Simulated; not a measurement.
Reaction (isomerisation): `ClB[CH2][SnH3]` → `[BH2][SnH2][CH2]Cl`

Calculated with an electronic-structure code (gas phase, PBE0-D4/def2-TZVP geometries, no zero-point term in ΔE). CBS: MP2 limit from def2 TZ/QZ plus the TZ coupled-cluster correction, frozen cores. DFT in def2-TZVPP. Elements past krypton have def2 core potentials. For Sn outer-core shells are correlated without core-valence functions, which leaves a few kJ/mol of doubt a bond. One conformer a species, not always the lowest. Close contacts that the SMILES don't draw, and that count in the energies: Cl···B 2.10 Å in `[BH2][SnH2][CH2]Cl`.

Problem. Is it downhill or uphill in electronic energy at CCSD(T)/CBS, and by how much? (Best estimate.)

Solution. The calculation gave: Uphill: ΔE = +207.2 kJ/mol.

Problem. What do these levels give: PBE-D4, r2SCAN-D4, PBE0-D4, ωB97X-V, r2SCAN, MP2/def2-TZVPP, CCSD/def2-TZVPP, CCSD(T)/def2-TZVPP, MP2/def2-QZVPP, SCS-MP2/def2-QZVPP, HF/CBS(def2), MP2/CBS(def2)? (Estimate.)

Solution. The calculation gave: PBE-D4 196.1, r2SCAN-D4 212.4, PBE0-D4 205.3, ωB97X-V 211.7, r2SCAN 212.6, MP2/def2-TZVPP 215.2, CCSD/def2-TZVPP 220.6, CCSD(T)/def2-TZVPP 214.2, MP2/def2-QZVPP 211.1, SCS-MP2/def2-QZVPP 213.7, HF/CBS(def2) 251.8, MP2/CBS(def2) 208.2 kJ/mol.

Largest T1 diagnostic among the species: 0.012.

From PBE to PBE0 (25 % exact exchange), in def2-TZVPP and without D4, ΔE moves by +8.8 kJ/mol. In def2-TZVPP, CCSD(T) changes the Hartree–Fock value by −37.9 kJ/mol (the triples alone add −6.3 kJ/mol) and MP2 changes it by −36.9 kJ/mol.

Wall-clock times of runs on species here (10 atoms): PBE-D4/def2-TZVPP single point (2 runs), 2.5 s each; PBE0-D4/def2-TZVPP single point (2 runs), 2.9 to 3 s each; wB97X-V/def2-TZVPP single point (2 runs), 8 s each; MP2/def2-QZVPP single point (2 runs), 18 to 19 s each; PBE0-D4/def2-TZVP vibrational analysis, 2.2 min; CCSD(T)/def2-TZVPP single point (2 runs), 2.5 to 2.6 min each. They ran on 4 threads of Arm Neoverse V1. The hosts were shared with other jobs. The program was a development build.
